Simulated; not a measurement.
Program: an electronic-structure code.

Input:

```yaml
crystal:
  periodic: [false, false, false]
  atoms:
    - { symbol: Ge, position_ang: [-0.214061, -0.148096, 0.20368] }
    - { symbol: Ge, position_ang: [-0.151465, -0.40622, 2.643432] }
    - { symbol: H, position_ang: [-0.919592, -1.693809, 2.94449] }
    - { symbol: H, position_ang: [1.305717, -0.519347, 3.075743] }
    - { symbol: H, position_ang: [-0.844885, 0.805588, 3.260378] }
    - { symbol: Cl, position_ang: [1.501179, -0.924158, -0.824054] }
    - { symbol: Cl, position_ang: [-0.52462, 1.871933, -0.495984] }
    - { symbol: F, position_ang: [-1.549443, -1.009511, -0.449099] }
    - { symbol: Cl, position_ang: [2.267017, 2.644824, 1.990718] }
    - { symbol: H, position_ang: [1.558152, 3.093797, 1.032995] }
basis:
  gaussian: { orbitals: def2-SVP }
hamiltonian:
  xc: hf
neb:
  order_check: false
  images: 4
  f_tol: 0.05
  max_iterations: 8
  climbing: false
  final_atoms:
    - { symbol: Ge, position_ang: [0.88989934, 0.55150148, -0.90969937] }
    - { symbol: Ge, position_ang: [-0.40547758, 0.15559849, 3.61286695] }
    - { symbol: H, position_ang: [-1.58446047, -0.51928868, 2.90434898] }
    - { symbol: H, position_ang: [0.68893183, -0.87517838, 3.90588301] }
    - { symbol: H, position_ang: [-0.89175332, 0.77151936, 4.93174235] }
    - { symbol: Cl, position_ang: [1.40764489, -0.35946996, -2.74446774] }
    - { symbol: Cl, position_ang: [-0.99010152, 1.50671155, -1.03208572] }
    - { symbol: F, position_ang: [0.76341622, -0.67846463, 0.25856237] }
    - { symbol: Cl, position_ang: [2.38951601, 1.89332307, -0.26806302] }
    - { symbol: H, position_ang: [0.16038359, 1.26874869, 2.7232112] }
  initial_path:
    images:
      - { positions_ang: [[-0.214061, -0.148096, 0.20368], [-0.151465, -0.40622, 2.643432], [-0.919592, -1.693809, 2.94449], [1.305717, -0.519347, 3.075743], [-0.844885, 0.805588, 3.260378], [1.501179, -0.924158, -0.824054], [-0.52462, 1.871933, -0.495984], [-1.549443, -1.009511, -0.449099], [2.267017, 2.644824, 1.990718], [1.558152, 3.093797, 1.032995]] }
      - { positions_ang: [[-0.1413509, -0.04946601, 0.11526592], [-0.08340883, -0.28069049, 2.67627487], [-1.10208123, -1.22923455, 3.06252229], [1.21523058, -0.76723712, 3.10613899], [-0.35444912, 0.99795988, 3.28962727], [1.71939492, -0.51054535, -0.812994], [-0.73646549, 1.91377261, -0.541147], [-1.27431312, -1.09168607, -0.5311378], [1.89788898, 2.38931668, 1.54902096], [1.28755322, 2.34281142, 1.46872748]] }
      - { positions_ang: [[-0.0686408, 0.04916398, 0.02685184], [-0.01535266, -0.15516098, 2.70911775], [-1.28457046, -0.7646601, 3.18055458], [1.12474416, -1.01512724, 3.13653498], [0.13598675, 1.19033175, 3.31887655], [1.93761083, -0.0969327, -0.801934], [-0.94831099, 1.95561222, -0.58631], [-0.99918324, -1.17386114, -0.61317659], [1.52876097, 2.13380935, 1.10732393], [1.01695443, 1.59182584, 1.90445996]] }
      - { positions_ang: [[0.15215127, 0.18908348, -0.19582404], [-0.06615518, -0.04279728, 2.90300474], [-1.41754416, -0.52975603, 3.17252638], [1.00138713, -1.08629352, 3.30256299], [0.12661309, 1.18351803, 3.65314941], [1.91890401, 0.01600491, -1.18601674], [-1.04140729, 1.88256793, -0.69353034], [-0.53661139, -1.10765187, -0.47164432], [1.55326077, 1.98350917, 0.65556772], [0.73740075, 1.22681618, 2.2425032]] }
      - { positions_ang: [[0.52102531, 0.37029248, -0.55276171], [-0.23581638, 0.05640061, 3.25793584], [-1.50100231, -0.52452236, 3.03843768], [0.84515948, -0.98073595, 3.604223], [-0.38257012, 0.97751869, 4.29244588], [1.66327445, -0.17173253, -1.96524224], [-1.0157544, 1.69463974, -0.86280803], [0.11340241, -0.89305825, -0.10654097], [1.97138839, 1.93841612, 0.19375235], [0.44889217, 1.24778244, 2.4828572]] }
      - { positions_ang: [[0.88989934, 0.55150148, -0.90969937], [-0.40547758, 0.15559849, 3.61286695], [-1.58446047, -0.51928868, 2.90434898], [0.68893183, -0.87517838, 3.90588301], [-0.89175332, 0.77151936, 4.93174235], [1.40764489, -0.35946996, -2.74446774], [-0.99010152, 1.50671155, -1.03208572], [0.76341622, -0.67846463, 0.25856237], [2.38951601, 1.89332307, -0.26806302], [0.16038359, 1.26874869, 2.7232112]] }
  spring: -5.0
```

Run as:

```bash
$ dft run input.yaml --threads 4 --pin off --max-ram 5120MiB --backend cpu --events-out ev --progress --plain --runs-dir out
```

Q: What happens when this is run?

A: The input was rejected before any iteration.

```
Error: invalid value for `neb.spring`: must be finite and > 0; got -5 eV/Å²
```

Timing: the run behind this (10 atoms in its input) lasted 0.03 s of wall time on 4 threads of Arm Neoverse V1. The host was shared, and the program was a development build.
